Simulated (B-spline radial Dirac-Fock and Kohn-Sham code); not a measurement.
**X-ray scattering factor of Cm³⁺**

System: Cm³⁺ in the configuration [Rn] 5f6 6d1 (an excited configuration).

Model: Dirac-Fock densities. Program: a radial finite-basis atomic code. f₀ is the Fourier transform of the spherical electron density, S the Waller-Hartree incoherent function, and s = sin θ/λ. The electron scattering factor follows from the Mott-Bethe formula f_e = 0.023934 Å⁻¹·(Z − f₀)/s².

```
s (Å⁻¹)      f₀       S  f_e (Å)
      0  93.000   0.000        –
   0.03  92.650   0.379   89.101
   0.04  92.380   0.664   54.146
   0.05  92.038   1.020   37.927
   0.07  91.149   1.913   23.692
   0.08  90.610   2.434   20.157
    0.1  89.363   3.581   15.885
   0.13  87.144   5.451   12.542
   0.16  84.624   7.365   10.635
    0.2  81.009   9.843    8.970
   0.25  76.402  12.765    7.505
   0.31  71.132  16.066    6.193
   0.38  65.621  19.659    5.035
   0.48  58.976  24.208    3.846
    0.6  52.466  28.941    2.894
   0.75  45.846  34.266    2.134
   0.93  39.512  39.954    1.563
   1.16  33.243  46.113    1.116
   1.45  27.095  52.033    0.784
   1.81  21.278  57.542    0.546
   2.27  16.529  63.354    0.369
   2.83  13.520  69.223    0.246
   3.53  11.073  74.598    0.163
```

f₀ starts at the number of electrons, 93, and has fallen to half at s ≈ 0.74 Å⁻¹. The sum of ⟨r²⟩ over the electrons is 53.22 bohr². For an ion f_e diverges as s goes to zero, because of the net charge.

Values without a named source are computed, but for edge energies of neutral atoms, which are taken from tables.
